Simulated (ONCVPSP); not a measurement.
# How hard is this Cr (Z = 24) ONCV potential?

```json
{
  "Element": "chromium",
  "Generator": "ONCVPSP 4.0.1",
  "Type": "optimised norm-conserving Vanderbilt (ONCV)",
  "Functional": "PBEsol",
  "Relativity": "scalar-relativistic",
  "Frozen core": "[Ne]",
  "Valence charge": "14",
  "Reference configuration": "3s2 3p6 3d5 4s0.75 4p0.25",
  "Partial waves": "3s+4s: rc 1.25 bohr, ncon 4, nbas 9, qcut 12.5 1/bohr, 2 projectors; 3p+4p: rc 1.85 bohr, ncon 4, nbas 8, qcut 6.8 1/bohr, 2 projectors; 3d: rc 1.05 bohr, ncon 4, nbas 7, qcut 10.9 1/bohr, 2 projectors, debl 4 Ha",
  "Local potential": "polynomial inside 1.00 bohr (lpopt 5, dvloc0 0 Ha)",
  "Core correction": "Teter function, fcfact 1.75, rcfact 1.45"
}
```

Q: For each optimised wave give the share of its norm inside rc, the residual kinetic energy above qcut (Ha) and the cutoffs (Ha) for errors of 10, 1, 0.1 and 0.01 mHa per electron.

A:

| wave | norm inside rc | residual KE | 10 mHa | 1 mHa | 0.1 mHa | 0.01 mHa |
| --- | --- | --- | --- | --- | --- | --- |
| 3s | 0.856 | 6.2e-09 | 33.5 | 43.9 | 52.6 | 60.0 |
| 4s | 0.028 | 8.3e-10 | 21.0 | 34.5 | 45.4 | 54.5 |
| 3p | 0.968 | 2.7e-05 | 15.3 | 18.8 | 21.6 | 38.1 |
| 4p | 0.023 | 4.1e-06 | 9.4 | 14.7 | 18.8 | 22.1 |
| 3d | 0.398 | 1.4e-03 | 49.3 | 64.1 | 148.2 | 204.5 |
| d projector 2 | 0.076 | 4.0e-03 | 53.9 | 72.0 | 171.4 | 202.3 |

The occupied waves need 64 Ha and 148 Ha for 1 and 0.1 mHa. 1 of 4 tests not solved or not reliable.

Cost: the ONCVPSP run behind this took 3.6 s (wall time) on one thread (processor not recorded).
